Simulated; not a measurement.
## Ligand exchange: Sn(CH3)3Cl + CH2ClI → Sn(CH3)3I + CH2Cl2

Species: Sn(CH3)3Cl (trimethyltin chloride), singlet; CH2ClI (chloroiodomethane) `ClCI`, singlet; Sn(CH3)3I, singlet; CH2Cl2 (dichloromethane) `ClCCl`, singlet. The partners trade Cl for I: Sn–Cl and C–I bonds give way to Sn–I and C–Cl.

Shapes, held fixed at every level: PBE0-D4/def2-TZVP. Programs: an electronic-structure code. The zero-point and thermal change to 298 K, harmonic and unscaled (PBE0-D4/def2-TZVP), is +1.8 kJ/mol.

Problem. Estimate ΔH(298 K) of this reaction.

Solution. The highest level, CCSD(T)/def2-TZVPP, gives ΔH(298 K) = -0.3 kJ/mol; the levels span -10.5 to -0.3. That is about zero within the method's error. The column of differences is taken from that level and isn't an error. No measured value is set beside it here. For atoms past krypton def2 sets carry core potentials with scalar relativity. Outer-core shells of I, Sn are correlated, in sets that cover them unevenly. CCSD(T)/def2-TZVPP lies outside the range of all other levels here, so it shouldn't be taken on trust.

```tsv
level	kind	ΔH(298 K) (kJ/mol)	less CCSD(T)/def2-TZVPP
SPW92/def2-TZVPP	LDA	-8.1	-7.8
PBE0-D4/def2-TZVPP	global hybrid	-7.2	-6.9
r2SCAN0-D4/def2-TZVPP	global hybrid	-6.9	-6.6
wB97X-V/def2-TZVPP	range-separated hybrid	-4.1	-3.8
CCSD(T)/def2-SVP	coupled cluster or CI	-10.2	-9.9
CCSD/def2-SVP	coupled cluster or CI	-10.5	-10.2
CCSD(T)/def2-TZVPP	coupled cluster or CI	-0.3	0.0
```

Time and hardware: 28 timed runs behind this (inputs of 5 to 14 atoms) took 0.55 s to 4.2 min of wall time each (median 7 s), on 2 to 4 threads of various AMD EPYC and Arm Neoverse processors, plus one NVIDIA H100 GPU for 14 of the runs. The hosts and some GPUs were shared with other jobs. The program was a development build.
